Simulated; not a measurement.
All-electron atom: I XXV in [Ne] 3s2 3p4 3d10 4s1 5s2 (not the ground configuration).

All-electron calculation, scalar-relativistic Kohn-Sham, TASK exchange with Perdew-Wang LDA correlation, spin-polarised, spherical densities, finite nucleus; open shells are filled with parallel spins first (spin-orbit coupling, left out, can overturn this in heavy ions); meta-GGA in the generalised Kohn-Sham scheme; Fermi nuclear charge, rms radius 4.75 fm. Program: a radial shooting solver on a logarithmic mesh with Libxc functionals.

Energy parts (Ry):
| part | energy |
|---|---|
| total | -13523.99029 |
| kinetic | 14222.81147 |
| electron-nucleus | -30888.33320 |
| Hartree | 3437.94538 |
| exchange-correlation | -296.41394 |

Orbitals (lengths in bohr, moments of r in powers of bohr; <r^-3> diverges for s and p1/2; r(90%) holds 90 % of the orbital's charge):
orbital,occ.,eigenvalue (Ry),<r^4>,<r>,<r^-3>,r(90%)
1s up,1,-2495.572,2.651e-06,0.02724,-,0.0490
1s down,1,-2495.098,2.650e-06,0.02724,-,0.0490
2s up,1,-440.6707,0.0004463,0.1169,-,0.181
2s down,1,-440.4281,0.0004461,0.1169,-,0.181
2p up,3,-402.4690,0.0003210,0.1022,5814,0.166
2p down,3,-402.0386,0.0003213,0.1022,5806,0.166
3s up,1,-135.1743,0.01706,0.3060,-,0.448
3s down,1,-134.5624,0.01699,0.3059,-,0.447
3p up,3,-122.6517,0.01725,0.3017,1194,0.450
3p down,1,-121.9701,0.01715,0.3016,1195,0.450
3d up,5,-104.3433,0.01369,0.2749,166.8,0.427
3d down,5,-103.6848,0.01354,0.2744,167.5,0.426
4s up,1,-60.43262,0.2730,0.6262,-,0.888
5s up,1,-34.67562,2.251,1.080,-,1.49
5s down,1,-34.51373,2.280,1.080,-,1.50

The highest occupied level is 5s down at -469.58 eV. The density falls to 0.001 e/bohr^3 at r = 2.01 bohr.

Empty levels of this run are not shown, since the potential may be unsettled where no density lies.

The calculation behind this took 0.27 s (wall time) on one thread (processor not recorded).
